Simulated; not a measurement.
Program: an electronic-structure code.

input.yaml

```yaml
accuracy: low
crystal:
  lattice:
    - [7.573114, 0.0, 0.0]
    - [2.524371, 4.372339, 0.0]
    - [0.0, 0.0, 18.676426]
  atoms:
    - { symbol: H, position: [0.1111111, 0.1666667, 0.0535434] }
    - { symbol: H, position: [0.4444444, 0.1666667, 0.0535434] }
    - { symbol: H, position: [0.7777778, 0.1666667, 0.0535434] }
    - { symbol: H, position: [0.1111111, 0.6666667, 0.0535434] }
    - { symbol: H, position: [0.4444444, 0.6666667, 0.0535434] }
    - { symbol: H, position: [0.7777778, 0.6666667, 0.0535434] }
    - { symbol: C, position: [0.1111111, 0.1666667, 0.1124412] }
    - { symbol: C, position: [0.4444444, 0.1666667, 0.1124412] }
    - { symbol: C, position: [0.7777778, 0.1666667, 0.1124412] }
    - { symbol: C, position: [0.1111111, 0.6666667, 0.1124412] }
    - { symbol: C, position: [0.4444444, 0.6666667, 0.1124412] }
    - { symbol: C, position: [0.7777778, 0.6666667, 0.1124412] }
    - { symbol: C, position: [-0.1111111, 0.3333333, 0.1400314] }
    - { symbol: C, position: [0.2222222, 0.3333333, 0.1400314] }
    - { symbol: C, position: [0.5555556, 0.3333333, 0.1400314] }
    - { symbol: C, position: [-0.1111111, 0.8333333, 0.1400314] }
    - { symbol: C, position: [0.2222222, 0.8333333, 0.1400314] }
    - { symbol: C, position: [0.5555556, 0.8333333, 0.1400314] }
    - { symbol: C, position: [-0.1111111, 0.3333333, 0.2228018] }
    - { symbol: C, position: [0.2222222, 0.3333333, 0.2228018] }
    - { symbol: C, position: [0.5555556, 0.3333333, 0.2228018] }
    - { symbol: C, position: [-0.1111111, 0.8333333, 0.2228018] }
    - { symbol: C, position: [0.2222222, 0.8333333, 0.2228018] }
    - { symbol: C, position: [0.5555556, 0.8333333, 0.2228018] }
    - { symbol: C, position: [0.0, 0.0, 0.2503919] }
    - { symbol: C, position: [0.3333333, 0.0, 0.2503919] }
    - { symbol: C, position: [0.6666667, 0.0, 0.2503919] }
    - { symbol: C, position: [0.0, 0.5, 0.2503919] }
    - { symbol: C, position: [0.3333333, 0.5, 0.2503919] }
    - { symbol: C, position: [0.6666667, 0.5, 0.2503919] }
    - { symbol: O, position: [0.7810708, 0.9073575, 0.4551482], spin: 1.0 }
    - { symbol: H, position: [0.7886827, 0.8430563, 0.5049436] }
magnetization:
  spin_polarized: true
basis:
  ecutwfc: 420.0
kpoints:
  mp_grid: { grid: [2, 3, 1] }
hamiltonian:
  xc: lda
  pseudopotentials: { kind: paw, paw: { folder: soft_1 } }
scf:
  occupations: { method: fermi_dirac, width: 0.05 }
  lower_state_search: "off"
  max_iter: 58
md:
  timestep: 0.5
  n_steps: 25
  ensemble: nve
  initial_velocities: zero
  seed: 518470
  initial_site_velocities:
    - { site: 30, velocity: [0.026518, 0.0, -0.031603] }
    - { site: 31, velocity: [0.026518, 0.0, -0.031603] }
  constraints:
    - { sites: [0, 1, 2, 3, 4, 5, 6, 7, 8, 9, 10, 11, 12, 13, 14, 15, 16, 17] }
  temperature_schedule: [{ n_steps: 10, end_temperature: 100.0 }]
```

Launched with:

```bash
$ dft run input.yaml --threads 2 --pin off --max-ram 5120MiB --backend cpu --events-out ev --progress --plain --runs-dir out
```

Problem. What does the program answer?

Solution. The input was rejected before any iteration.

```
Error: invalid value for `md.temperature_schedule`: only applies to ensemble: nvt_langevin, nvt_nose_hoover or npt_langevin, whose set-point it moves — drop it or switch ensemble
```

Run time: the LDA dynamics run behind this (32 atoms in its input) lasted 0.06 s of wall time on 2 threads of Arm Neoverse V2, with a peak memory of 0.062 GiB. The host was shared, so the time is rough. The program was a development build.
